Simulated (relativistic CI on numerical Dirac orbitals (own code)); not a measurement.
## Th45+: q coefficients and field-shift factors

These numbers are calculated, not measured: Dirac-Coulomb-Breit CI, orbitals from a KLI potential per configuration, derivatives by finite differences, unscaled Slater integrals, QED left out (own radial code, finite nucleus).

Configuration list (outside the closed core [Ar] 3d10): 4s²4p⁶4d⁹, 4s²4p⁶4d⁸4f, 4s²4p⁵4d¹⁰, 4s²4p⁵4d⁹4f, 4s4p⁶4d¹⁰, 4s4p⁶4d⁹4f, 4s²4p⁶4d⁸5s, 4s²4p⁴4d¹⁰4f. Levels of other configurations are missing.

With x = (α/α₀)² − 1 an excitation energy changes as ω = ω₀ + qx; K = 2q/ω₀ is the relative enhancement. Terms are leading LS components, so labels can repeat. The field-shift factor is F = δν/δ⟨r²⟩ for the transition from the lowest level.

Lowest level 4s²4p⁶4d⁹ ²D5/2.

| Level | ω₀ (cm⁻¹) | q (cm⁻¹) | F (GHz/fm²) |
| --- | --- | --- | --- |
| 4s²4p⁶4d⁹ ²D3/2 | 392589 | 403800 | 25.6 |
| 4s²4p⁶4d⁸4f ²F°5/2 | 2167714 | 12950 | 72.2 |
| 4s²4p⁶4d⁸4f ⁴P°3/2 | 2176215 | 59940 | 70.9 |
| 4s²4p⁶4d⁸4f ⁴F°7/2 | 2186646 | 21670 | 73.2 |
| 4s²4p⁶4d⁸4f ²I°13/2 | 2214941 | 7914 | 73.3 |
| 4s²4p⁶4d⁸4f ²F°5/2 | 2220798 | 23910 | 73 |
| 4s²4p⁶4d⁸4f ⁴G°9/2 | 2222095 | 18400 | 73.8 |
| 4s²4p⁶4d⁸4f ⁴H°11/2 | 2238343 | 15410 | 73.6 |
| 4s²4p⁶4d⁸4f ²G°7/2 | 2257384 | 22170 | 72.3 |
| 4s²4p⁶4d⁸4f ²D°3/2 | 2263412 | 51870 | 74.2 |
| 4s²4p⁵4d¹⁰ ²P°3/2 | 2268154 | 307200 | 66.5 |
| 4s²4p⁶4d⁸4f ²H°9/2 | 2285910 | 19330 | 74.1 |
| 4s²4p⁶4d⁸4f ²P°1/2 | 2293538 | 14760 | 73.3 |
| 4s²4p⁶4d⁸4f ⁴I°15/2 | 2301865 | 111900 | 82.2 |
| 4s²4p⁶4d⁸4f ²P°1/2 | 2304270 | 117200 | 81.5 |
| 4s²4p⁶4d⁸4f ²G°9/2 | 2309843 | 110700 | 81.4 |
| 4s²4p⁶4d⁸4f ⁴H°13/2 | 2325162 | 115600 | 82 |
| 4s²4p⁶4d⁸4f ²F°7/2 | 2344731 | 116900 | 80.6 |
| 4s²4p⁶4d⁸4f ²H°11/2 | 2350242 | 113600 | 82.5 |
| 4s²4p⁶4d⁸4f ²F°5/2 | 2352528 | 38310 | 76.6 |
| 4s²4p⁶4d⁸4f ²G°9/2 | 2390239 | 118300 | 81.9 |
| 4s²4p⁶4d⁸4f ⁴G°11/2 | 2414320 | 119200 | 83.9 |
| 4s²4p⁶4d⁸4f ²D°5/2 | 2416665 | 107600 | 81.7 |

At this charge energies of transitions that change n are usually good to better than 1 %, and those within a shell (Δn = 0) to a few per cent.

Which transition from the lowest level has the largest |K|?

4s²4p⁶4d⁹ ²D3/2 at 392589 cm⁻¹, K = 2.06.
